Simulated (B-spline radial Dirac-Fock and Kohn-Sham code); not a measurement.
## Magnetic form factor of the 5f shell of Fm³⁺

System: Fm³⁺, configuration [Rn] 5f9 7s2 (an excited configuration).

These are calculated numbers from a radial finite-basis atomic code; the model is configuration-average Dirac-Fock orbitals. ⟨j_K⟩ is the integral of the 5f radial density with the spherical Bessel function j_K(4πsr), s = sin θ/λ.

Hund's rules give S = 5/2, L = 5, J = 15/2 for 5f9, so g = 1.333, and the dipole approximation is F = ⟨j0⟩ + C₂⟨j2⟩ with C₂ = (2 − g)/g = 0.500.

```
s (Å⁻¹)     ⟨j0⟩     ⟨j2⟩    ⟨j4⟩    ⟨j6⟩  F (dipole)
      0   1.0000   0.0000  0.0000  0.0000      1.0000
   0.05   0.9789   0.0084  0.0000  0.0000      0.9831
    0.1   0.9185   0.0320  0.0005  0.0000      0.9344
   0.15   0.8263   0.0665  0.0022  0.0001      0.8596
    0.2   0.7133   0.1060  0.0061  0.0003      0.7663
   0.25   0.5909   0.1448  0.0129  0.0008      0.6633
    0.3   0.4693   0.1780  0.0227  0.0020      0.5583
   0.35   0.3564   0.2027  0.0349  0.0041      0.4577
    0.4   0.2573   0.2174  0.0487  0.0073      0.3660
   0.45   0.1746   0.2222  0.0630  0.0116      0.2857
    0.5   0.1086   0.2183  0.0767  0.0169      0.2178
    0.6   0.0226   0.1912  0.0989  0.0297      0.1182
    0.7  -0.0159   0.1502  0.1113  0.0433      0.0592
    0.8  -0.0243   0.1070  0.1134  0.0554      0.0292
    0.9  -0.0171   0.0688  0.1069  0.0645      0.0173
      1  -0.0040   0.0389  0.0948  0.0697      0.0154
    1.1   0.0092   0.0177  0.0795  0.0711      0.0181
    1.2   0.0197   0.0045  0.0635  0.0692      0.0219
    1.4   0.0298  -0.0049  0.0347  0.0585      0.0274
    1.6   0.0284  -0.0019  0.0145  0.0435      0.0274
```

Radial moments of the shell: ⟨r²⟩ = 1.158, ⟨r⁴⟩ = 2.413, ⟨r⁶⟩ = 8.519 in powers of bohr.
